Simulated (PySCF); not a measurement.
## Shifts of the heteroatoms

Numbering as in the mapped SMILES `[CH3:1][O:2][CH2:3][O:4][CH2:5][C:6]#[N:7]`. Hydrogens are named by the atom that carries them.

Calculated, not measured (PySCF): GFN2-xTB geometry, GIAO PBE0/pcSseg-1 shieldings. A single conformation, no solvent model, no relativistic terms, rapidly exchanging positions averaged.

(1) Predict the $^{15}$N NMR data.

(2) Where does $^{17}$O resonate?

Answers

(1) 
```
atoms       environment  σ (ppm)  δ (ppm)
   N7  nitrile nitrogen    -42.6   -108.8
```

Shieldings were converted by a linear fit to measured shifts: $^{15}$N: δ = -148.07 − 0.921σ (rms 6.3 ppm, 71 shifts vs CH3NO2, solution or neat liquid). Occasional misses reach two or three times the rms, and more in compound classes unlike the fitted ones.

On a 600 MHz spectrometer $^{15}$N resonates near 60.8 MHz, so 1 ppm is 60.8 Hz.

(2) 
```tsv
atoms	environment	σ (ppm)	δ (ppm)
O4	ether oxygen	274.4	16.8
O2	ether oxygen	290.3	2.3
```

Shieldings were converted by a linear fit to measured shifts: $^{17}$O: δ = 266.70 − 0.911σ (rms 10.7 ppm, 155 shifts, 12.2 ppm with the 3 outliers that the fit left out vs liquid water, solution or neat liquid). Occasional misses reach two or three times the rms, and more in compound classes unlike the fitted ones.

On a 400 MHz spectrometer $^{17}$O resonates near 54.2 MHz, so 1 ppm is 54.2 Hz.

Run time: the PBE0/pcSseg-1 NMR shielding run behind this (14 atoms in its input) took 27 s (wall time) on one thread of Arm Neoverse N1, with a peak memory of 0.72 GiB. The host was shared with other jobs, which can slow a run.
